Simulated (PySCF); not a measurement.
A species of formula C10H7F has this rotational fingerprint, computed with PySCF 2.14.0, PBE0-D3(BJ)/def2-SVP geometry optimisation, gas phase:

- Rotational constants: A = 2853, B = 808.1, C = 629.7 MHz
- Dipole components: |μa| = 1.34 D, |μb| = 0.55 D, |μc| = 0.00 D
- Inertial defect: 0.00 u·Å²
- κ: -0.84

Problem. Which structure is it? (One computed conformer of each.)
A. 2-fluoronaphthalene, `Fc1ccc2ccccc2c1`
B. 1-fluoronaphthalene, `c1cc2c(cccc2)c(c1)F`
C. `[CH:1]#[C:2][CH2:3][c:4]1[cH:5][c:6]([F:7])[cH:8][c:9]2[c:10]1[CH2:11]2` with C2–C3–C4–C5 85°

Solution. A. It is Fc1ccc2ccccc2c1, an asymmetric top, point group Cs. The candidates at the same level (rigid rotor, commonest isotopes):

```tsv
SMILES	A (MHz)	B (MHz)	C (MHz)	μa (D)	μb (D)	μc (D)	Δ (u·Å²)	point group	rotor
Fc1cccc2ccccc12	1924	1125	709.8	0.59	1.09	0.00	0.00	Cs	asymmetric top
Fc1ccc2ccccc2c1	2853	808.1	629.7	1.34	0.55	0.00	0.00	Cs	asymmetric top
C#CCc1cc(F)cc2c1C2	1656	821.0	608.7	0.56	1.17	0.46	-90.47	C1	asymmetric top
```

`C#CCc1cc(F)cc2c1C2` has A 42 % too low; `Fc1cccc2ccccc12` has B 39 % too high. In the right answer the mirror of this Cs structure is the ab plane, so μc vanishes by symmetry. No structure here is proved a minimum.

Time and hardware: 3 timed runs behind this (PBE0-D3(BJ)/def2-SVP geometry optimisation; inputs of 18 atoms) took 89 s to 2.1 min of wall time each, on one thread of AMD EPYC 9R14 (where recorded). Some hosts were shared, so the times are rough.
